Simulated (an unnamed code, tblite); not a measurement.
Removing and adding an electron: `C[Si](C)(C)C#Cc1cc2sc(-c3cc4sc(-c5cc6sc(C#C[Si](C)(C)C)cc6s5)cc4s3)cc2s1`. The state is a singlet with charge 0. Geometry: PBE-D4/def2-SVP. The unnamed code, gas phase; energy differences of separate SCF runs; the oxidised species was run as a doublet alone; the reduced species was run as a doublet alone.

Cartesian coordinates in Å:
```
C 0.289 -12.982 4.032
Si 0.673 -11.696 5.362
C 2.422 -11.947 6.036
C -0.598 -11.781 6.759
C 0.572 -10.014 4.601
C 0.494 -8.886 4.096
C 0.415 -7.608 3.515
C -0.455 -6.561 3.836
C -0.226 -5.428 3.023
S -0.932 -3.841 2.901
C 0.170 -3.403 1.588
C 0.101 -2.096 0.983
C 0.868 -1.601 -0.076
C 0.518 -0.270 -0.398
S 1.061 0.896 -1.571
C -0.098 2.097 -0.980
C -0.167 3.404 -1.585
C -1.034 4.451 -1.262
C -0.808 5.588 -2.073
S -1.514 7.173 -2.190
C -0.413 7.609 -3.515
C -0.493 8.886 -4.096
C -0.573 10.014 -4.601
Si -0.676 11.694 -5.364
C -0.854 12.968 -3.979
C -2.180 11.748 -6.508
C 0.914 11.990 -6.344
C 0.454 6.560 -3.838
C 0.226 5.428 -3.023
S 0.930 3.840 -2.903
C -0.865 1.602 0.078
C -0.515 0.272 0.400
S -1.057 -0.894 1.573
C 1.039 -4.449 1.267
C 0.812 -5.587 2.077
S 1.520 -7.171 2.195
H -0.729 -12.834 3.618
H 0.345 -14.008 4.453
H 1.011 -12.915 3.193
H 3.174 -11.868 5.225
H 2.665 -11.185 6.803
H 2.520 -12.950 6.500
H -0.389 -11.016 7.534
H -0.576 -12.778 7.244
H -1.623 -11.607 6.374
H -1.210 -6.646 4.627
H 1.642 -2.190 -0.583
H -1.792 4.381 -0.473
H 0.016 12.934 -3.293
H -0.922 13.993 -4.400
H -1.769 12.780 -3.382
H -2.096 10.989 -7.312
H -3.114 11.548 -5.945
H -2.272 12.747 -6.984
H 1.035 11.230 -7.143
H 1.803 11.938 -5.683
H 0.896 12.992 -6.821
H 1.206 6.643 -4.632
H -1.639 2.191 0.585
H 1.801 -4.377 0.481
```

The xTB rows come from tblite. Single mean-field runs in def2-SVP are fitted with def2-universal-jkfit.

| level | −HOMO (eV) | vertical IE (eV) | −LUMO (eV) | vertical EA (eV) | HOMO–LUMO gap (eV) | IE − EA (eV) |
| --- | --- | --- | --- | --- | --- | --- |
| GFN1-xTB | 10.30 | 11.68 | 8.76 | 7.38 | 1.53 | 4.29 |
| LDA (SPW92)/def2-SVP | 4.76 | 6.12 | 3.13 | 1.78 | 1.63 | 4.34 |
| PBE0-D4/def2-SVP | 5.37 | 6.31 | 2.52 | 1.66 | 2.84 | 4.65 |

(1) Estimate the rows for GFN2-xTB, PBE-D4/def2-SVP.

Answers

(1) 
```tsv
level	−HOMO (eV)	vertical IE (eV)	−LUMO (eV)	vertical EA (eV)	HOMO–LUMO gap (eV)	IE − EA (eV)
GFN2-xTB	9.72	11.05	8.21	6.86	1.52	4.20
PBE-D4/def2-SVP	4.59	5.98	2.96	1.67	1.63	4.31
```

 Raw xTB energy differences between charge states are shifted by several eV; the methods need an empirical correction for them. Sets without diffuse functions give affinities that are too small.

Cost: 15 timed runs behind this (inputs of 60 atoms), on 1 to 2 threads of AMD EPYC 7R13, plus one NVIDIA H100 GPU for 9 of the runs. For example: PBE-D4/def2-SVP single point in the unnamed code (3 runs), 11 to 13 s each on one NVIDIA H100 GPU, with 2 threads; PBE0-D4/def2-SVP single point in the unnamed code (3 runs), 14 to 20 s each on one NVIDIA H100 GPU, with 2 threads. The times give a sense of scale, and aren't a controlled comparison. The hosts and some GPUs were shared, so the times are rough. The unnamed code was a development build.
